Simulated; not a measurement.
Species: Nb III. Configuration: [Kr] 4d3.

All-electron calculation, Dirac Kohn-Sham, RPBE, spin-unpolarised, spherical densities, finite nucleus; open shells fill j = l - 1/2 first; Fermi nuclear charge, rms radius 4.324 fm. Program: a radial shooting solver on a logarithmic mesh with Libxc functionals.

Energy parts (hartree):
part                       energy
total                 -3819.59524
kinetic                3953.82363
electron-nucleus      -9199.08368
Hartree                1544.37986
exchange-correlation   -118.71505

Orbitals (lengths in bohr, moments of r in powers of bohr; <r^-3> diverges for s and p1/2; r(max) is where P^2 peaks):
| orbital | occ. | eigenvalue (hartree) | <r^-3> | <r^2> | <1/r> | r(max) | small-component weight |
|---|---|---|---|---|---|---|---|
| 1s1/2 | 2 | -691.5559 | - | 0.001757 | 42.40 | 0.02349 | 2.23e-02 |
| 2s1/2 | 2 | -97.26889 | - | 0.02938 | 9.627 | 0.1333 | 4.56e-03 |
| 2p1/2 | 2 | -89.30310 | - | 0.02224 | 9.600 | 0.1039 | 4.56e-03 |
| 2p3/2 | 4 | -85.78379 | 2210 | 0.02361 | 9.163 | 0.1076 | 4.42e-03 |
| 3s1/2 | 2 | -16.77025 | - | 0.2249 | 3.276 | 0.3957 | 1.20e-03 |
| 3p1/2 | 2 | -13.77214 | - | 0.2241 | 3.172 | 0.3833 | 1.15e-03 |
| 3p3/2 | 4 | -13.20208 | 362.6 | 0.2347 | 3.067 | 0.3925 | 1.11e-03 |
| 3d3/2 | 4 | -7.91459 | 52.17 | 0.2239 | 2.872 | 0.3331 | 9.93e-04 |
| 3d5/2 | 6 | -7.80846 | 49.86 | 0.2275 | 2.844 | 0.3358 | 9.82e-04 |
| 4s1/2 | 2 | -2.78244 | - | 1.514 | 1.177 | 1.033 | 2.61e-04 |
| 4p1/2 | 2 | -1.95412 | - | 1.851 | 1.057 | 1.106 | 2.17e-04 |
| 4p3/2 | 4 | -1.87633 | 49.60 | 1.938 | 1.028 | 1.131 | 2.09e-04 |
| 4d3/2 | 3 | -0.70138 | 3.713 | 4.076 | 0.7179 | 1.436 | 1.09e-04 |
| 4d5/2 | 0 | -0.69406 | 3.530 | 4.145 | 0.7114 | 1.447 | 1.08e-04 |
| 5s1/2 | 0 | -0.61798 | - | 10.74 | 0.4162 | 2.755 | 4.39e-05 |
| 5p1/2 | 0 | -0.45606 | - | 15.00 | 0.3478 | 3.294 | 3.18e-05 |
| 5p3/2 | 0 | -0.44728 | 5.644 | 15.51 | 0.3413 | 3.362 | 3.09e-05 |

The highest occupied level is 4d3/2 at -19.086 eV. Summed over all electrons, <r^2> = 31.01 bohr^2, which gives a Langevin (diamagnetic) susceptibility term of -24.6 x 10^-6 cm^3/mol. The density falls to 0.001 e/bohr^3 at r = 3.64 bohr. The electron density at the nucleus is 8.254e+04 e/bohr^3.

Cost: the run behind this took 0.17 s of wall time on one thread (processor not recorded).
